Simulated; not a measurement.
Problem. These are the eigenvalues of the occupied orbitals of an atom or ion with whole-number occupations (eV). Calculated with a radial shooting solver on a logarithmic mesh with Libxc functionals: Dirac Kohn-Sham, PBE, spin-unpolarised, spherical densities, finite nucleus; Fermi nuclear charge, rms radius of each element as measured or else 0.836 A^(1/3) + 0.57 fm.

orbital  eigenvalue
1s1/2     -98377.57
2s1/2     -17916.37
2p1/2     -17248.38
2p3/2     -14497.93
3s1/2     -4410.005
3p1/2     -4104.707
3p3/2     -3482.643
3d3/2     -2983.480
3d5/2     -2853.228
4s1/2     -1067.940
4p1/2     -932.9438
4p3/2     -776.5855
4d3/2     -557.2539
4d5/2     -528.1179
4f5/2     -241.8487
4f7/2     -234.8066
5s1/2     -222.6379
5p1/2     -173.6669
5p3/2     -140.9730
5d3/2      -70.5638
5d5/2      -66.1139
6s1/2      -42.0771
6p1/2      -29.7186
6p3/2      -25.1817
6d3/2      -11.8230

Which element is it, and in what charge state? The configuration may be excited. Open shells, if any, fill j = l - 1/2 first.

Solution. Z = 86, radon, charge +2: Rn2+ in [Hg] 6p3 6d1. The list shows which subshells hold electrons but not how many an open one holds; the 1s level, -3615.3 hartree, gives Z - s = 85.0 by -(Z - s)^2/2, which with screening and relativity narrows Z to a few neighbours, and the depths of the outer levels then fix element, charge and occupations together.

Timing: the run behind this took 0.23 s of wall time on one thread (processor not recorded).
